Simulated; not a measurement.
The same group exchange along the group F, Cl, Br, I.

Isolated molecules relaxed with PBE0-D4/def2-TZVP; ΔE leaves out vibrations. CCSD(T)/CBS is the MP2 limit (def2-TZVPP, def2-QZVPP) plus CCSD(T) − MP2 in def2-TZVPP, frozen cores. This one scheme is used for every species. DFT in def2-TZVPP. B3LYP here is the variant with VWN-RPA as its local correlation; programs differ in this. Elements past krypton have def2 core potentials. For Br, I outer-core shells are correlated without core-valence functions, which leaves a few kJ/mol of doubt a bond. Scalar relativity is left out up to krypton. One conformer a species, not always the lowest.

```csv
reaction,B3LYP-D4 (kJ/mol),ωB97X-V (kJ/mol)
`CCF` + `CBBO` → `CCBBO` + `CF`,24,25
`CCCl` + `CBBO` → `CCBBO` + `CCl`,17,17
`CCBr` + `CBBO` → `CCBBO` + `CBr`,15,15
`CCI` + `CBBO` → `CCBBO` + `CI`,12,11
```

Question: Give the CCSD(T)/CBS values in the same order. (An estimate is asked.)

Answer: the program gave: 24, 17, 16, 13 kJ/mol.

Largest T1 diagnostic: 0.013, for `CBBO`.

Wall-clock times of runs on species here (5 to 13 atoms): PBE0-D4/def2-TZVPP single point (10 runs), 0.55 to 3.2 s each; PBE0-D4/def2-TZVP vibrational analysis (9 runs), 7.5 to 98 s each. They ran on 2 to 4 threads of Arm Neoverse V1 or Arm Neoverse V2 (where recorded). Some hosts were shared with other jobs. The program was a development build.
